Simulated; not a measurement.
Geometry optimisation, DFT PBE-D3(BJ), scalar-relativistic, plane waves, PAW.

Input:

```yaml
crystal:
  lattice:
    - [7.53, 0.0, 0.0]
    - [-3.765, 6.521171, 0.0]
    - [0.0, 0.0, 13.0]
  atoms:
    - { symbol: B, position: [0.0, 0.0, 0.07692308] }
    - { symbol: "N", position: [0.22222222, 0.11111112, 0.07692308] }
    - { symbol: B, position: [1.0e-08, 0.33333335, 0.07692308] }
    - { symbol: "N", position: [0.22222223, 0.44444446, 0.07692308] }
    - { symbol: B, position: [1.0e-08, 0.6666667, 0.07692308] }
    - { symbol: "N", position: [0.22222224, 0.77777781, 0.07692308] }
    - { symbol: B, position: [0.33333333, 0.0, 0.07692308] }
    - { symbol: "N", position: [0.55555556, 0.11111112, 0.07692308] }
    - { symbol: B, position: [0.33333334, 0.33333335, 0.07692308] }
    - { symbol: "N", position: [0.55555557, 0.44444446, 0.07692308] }
    - { symbol: B, position: [0.33333335, 0.6666667, 0.07692308] }
    - { symbol: "N", position: [0.55555557, 0.77777781, 0.07692308] }
    - { symbol: B, position: [0.66666667, 0.0, 0.07692308] }
    - { symbol: "N", position: [0.88888889, 0.11111112, 0.07692308] }
    - { symbol: B, position: [0.66666667, 0.33333335, 0.07692308] }
    - { symbol: "N", position: [0.8888889, 0.44444446, 0.07692308] }
    - { symbol: B, position: [0.66666668, 0.6666667, 0.07692308] }
    - { symbol: "N", position: [0.88888891, 0.77777781, 0.07692308] }
    - { symbol: O, position: [0.22222223, 0.44444446, 0.18461538] }
    - { symbol: H, position: [0.37037039, 0.85185189, 0.10846154] }
    - { symbol: H, position: [0.0918033, 0.43181805, 0.21538462] }
basis:
  ecutwfc: 420.0
kpoints:
  mp_grid: { grid: [2, 2, 1] }
hamiltonian:
  xc: pbe
  dispersion: d3bj
scf:
  occupations: { method: gaussian, width: 0.02 }
  lower_state_search: "off"
relax:
  f_tol: 0.03
  max_steps: 60
  adjacent_minimum: "off"
```

Command:

```bash
$ dft run input.yaml --threads 1 --pin off --max-ram 3072MiB --backend cpu --events-out ev --progress --plain --runs-dir out
```

Problem. Where does it end, and by what steps?

Solution. The forces met the threshold. The force dipped under the threshold on the way, but the program's further checks kept it going. Limits of this set-up: coarse k mesh, slab without dipole correction. After 35 steps the energy has fallen by 12.949 eV; O19 moved furthest, 2.61 Å. The start is strongly strained (largest force component 11 eV/Å), so its close contacts needn't be bonds. Parted: N4–O19 (1.40 → 3.97 Å), N6–H20 (1.05 → 2.26 Å). Joined: O19–H20 (2.87 → 0.97 Å).

| step | energy less start (eV) | largest force component (eV/Å) | accepted |
| --- | --- | --- | --- |
| 0 | 0.0000 | 11.326 | yes |
| 2 | -5.0457 | 5.512 | yes |
| 4 | -8.0230 | 1.858 | yes |
| 6 | -9.1607 | 1.512 | yes |
| 8 | -9.8192 | 1.324 | yes |
| 10 | -10.4030 | 1.781 | yes |
| 12 | -11.5609 | 2.408 | yes |
| 14 | -12.5184 | 1.218 | yes |
| 16 | -12.8898 | 0.563 | yes |
| 18 | -12.9310 | 0.076 | yes |
| 20 | -12.9350 | 0.058 | yes |
| 22 | -12.9413 | 0.144 | yes |
| 24 | -12.9432 | 0.023 | yes |
| 26 | -12.9455 | 0.182 | yes |
| 28 | -12.9470 | 0.021 | yes |
| 30 | -12.9474 | 0.036 | yes |
| 32 | -12.9481 | 0.141 | yes |
| 34 | -12.9488 | 0.020 | yes |
| 35 | -12.9488 | 0.020 | yes |

```xyz
21
Lattice="7.5300 0.0000 0.0000 -3.7650 6.5212 0.0000 0.0000 0.0000 13.0000" Properties=species:S:1:pos:R:3
B 0.134 -0.164 0.734
N 1.390 0.560 0.733
B -1.120 2.009 0.731
N 0.135 2.733 0.725
B -2.379 4.180 0.735
N -1.120 4.907 0.765
B 2.645 -0.160 0.740
N 3.900 0.560 0.729
B 1.390 2.009 0.730
N 2.645 2.734 0.729
B 0.139 4.180 0.736
N 1.390 4.907 0.729
B 5.155 -0.165 0.733
N 6.410 0.560 0.732
B 3.899 2.009 0.730
N 5.155 2.733 0.729
B 2.644 4.182 0.731
N 3.900 4.907 0.735
O -0.904 4.765 3.977
H -1.110 4.840 3.028
H -1.767 4.632 4.397
```

The run took 3.1 min on 1 thread of Intel(R) Xeon(R) Platinum 8488C (Sapphire Rapids), with other jobs on the host, peak memory 0.79 GiB.
